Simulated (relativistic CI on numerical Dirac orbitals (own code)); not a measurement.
Inner-shell lines of Tc20+

These numbers are calculated, not measured: Dirac-Coulomb-Breit CI, KLI orbitals optimised for each configuration, a model potential for QED, valence Slater integrals scaled by 0.9 (own radial code, finite nucleus).

CI space (outside the closed core 1s2 2p6 3s2 3p6): 2s2 3d5, 2s 3d5 4p. Levels of other configurations are missing.

The table holds the strongest lines. The upper levels have an inner-shell vacancy. Auger decay, open to those above the ionisation limit, is not computed, and radiative decays to configurations outside the model are missing too. Absolute energies can be off by a few tenths of a per cent, so close lines can change order. LS names give the leading component, which can be well under half, for lower levels too. Brackets number the levels in order of energy.

```tsv
λ (Å)	Upper	Lower	A (s⁻¹)	gA (s⁻¹)
3.8116	2s 3d5 4p 6G°_13/2 [52]	2s2 3d5 4G_11/2 [4]	3.87e+12	5.42e+13
3.80696	2s 3d5 4p 2K°_15/2 [110]	2s2 3d5 2I_13/2 [14]	4.85e+12	7.76e+13
3.80672	2s 3d5 4p 4K°_13/2 [100]	2s2 3d5 2I_11/2 [12]	3.01e+12	4.21e+13
3.80665	2s 3d5 4p 6P°_7/2 [41]	2s2 3d5 6S_5/2 [1]	6.98e+12	5.59e+13
3.80592	2s 3d5 4p 4H°_13/2 [120]	2s2 3d5 2I_13/2 [14]	2.65e+12	3.71e+13
3.80566	2s 3d5 4p 6P°_5/2 [42]	2s2 3d5 6S_5/2 [1]	8.44e+12	5.06e+13
3.80487	2s 3d5 4p 6P°_3/2 [43]	2s2 3d5 6S_5/2 [1]	9.22e+12	3.69e+13
3.80329	2s 3d5 4p 4H°_11/2 [88]	2s2 3d5 4G_9/2 [5]	3.64e+12	4.37e+13
3.80284	2s 3d5 4p 4H°_13/2 [86]	2s2 3d5 4G_11/2 [4]	5.70e+12	7.98e+13
3.80254	2s 3d5 4p 4H°_7/2 [91]	2s2 3d5 4G_5/2 [6]	4.50e+12	3.60e+13
3.8019	2s 3d5 4p 4H°_13/2 [235]	2s2 3d5 2H_11/2 [25]	3.83e+12	5.36e+13
3.80163	2s 3d5 4p 4H°_9/2 [92]	2s2 3d5 4G_7/2 [3]	5.70e+12	5.70e+13
3.80162	2s 3d5 4p 4G°_11/2 [95]	2s2 3d5 4G_11/2 [4]	3.43e+12	4.12e+13
3.8011	2s 3d5 4p 4H°_7/2 [84]	2s2 3d5 4G_5/2 [2]	6.03e+12	4.83e+13
3.80033	2s 3d5 4p 4G°_11/2 [185]	2s2 3d5 2G_9/2 [17]	3.12e+12	3.75e+13
3.79977	2s 3d5 4p 4G°_9/2 [114]	2s2 3d5 4G_9/2 [5]	3.90e+12	3.90e+13
3.79934	2s 3d5 4p 4F°_9/2 [199]	2s2 3d5 2G_9/2 [17]	4.29e+12	4.29e+13
3.79897	2s 3d5 4p 4I°_15/2 [181]	2s2 3d5 2I_13/2 [14]	3.61e+12	5.78e+13
3.7982	2s 3d5 4p 2K°_13/2 [176]	2s2 3d5 2I_11/2 [12]	9.42e+12	1.32e+14
3.79819	2s 3d5 4p 2H°_9/2 [297]	2s2 3d5 2G_9/2 [27]	4.74e+12	4.74e+13
3.79814	2s 3d5 4p 2G°_9/2 [298]	2s2 3d5 2F_7/2 [26]	3.67e+12	3.67e+13
3.79718	2s 3d5 4p 2H°_11/2 [188]	2s2 3d5 2I_11/2 [12]	4.23e+12	5.07e+13
3.79711	2s 3d5 4p 2I°_13/2 [208]	2s2 3d5 2I_13/2 [14]	9.30e+12	1.30e+14
3.79696	2s 3d5 4p 2H°_11/2 [212]	2s2 3d5 2I_13/2 [14]	5.58e+12	6.69e+13
3.79682	2s 3d5 4p 2G°_9/2 [388]	2s2 3d5 2G_9/2 [32]	3.88e+12	3.88e+13
3.79677	2s 3d5 4p 2G°_9/2 [394]	2s2 3d5 2G_7/2 [33]	3.91e+12	3.91e+13
3.7967	2s 3d5 4p 4G°_11/2 [390]	2s2 3d5 2G_9/2 [32]	5.35e+12	6.42e+13
3.79653	2s 3d5 4p 2I°_11/2 [197]	2s2 3d5 2I_11/2 [12]	4.51e+12	5.42e+13
3.7954	2s 3d5 4p 2F°_5/2 [445]	2s2 3d5 2D_3/2 [37]	6.98e+12	4.19e+13
3.79516	2s 3d5 4p 4F°_7/2 [441]	2s2 3d5 2D_5/2 [36]	4.57e+12	3.66e+13
3.79512	2s 3d5 4p 2I°_13/2 [318]	2s2 3d5 2H_11/2 [25]	3.15e+12	4.42e+13
3.79351	2s 3d5 4p 4I°_15/2 [245]	2s2 3d5 2I_13/2 [14]	4.34e+12	6.94e+13
3.79011	2s 3d5 4p 2I°_13/2 [358]	2s2 3d5 2H_11/2 [25]	4.18e+12	5.85e+13
3.78838	2s 3d5 4p 2H°_11/2 [426]	2s2 3d5 2G_9/2 [32]	3.26e+12	3.92e+13
3.78527	2s 3d5 4p 4H°_13/2 [257]	2s2 3d5 4G_11/2 [4]	3.13e+12	4.39e+13
```

Time and hardware: the calculation behind this took 0.47 s on one thread (processor not recorded).
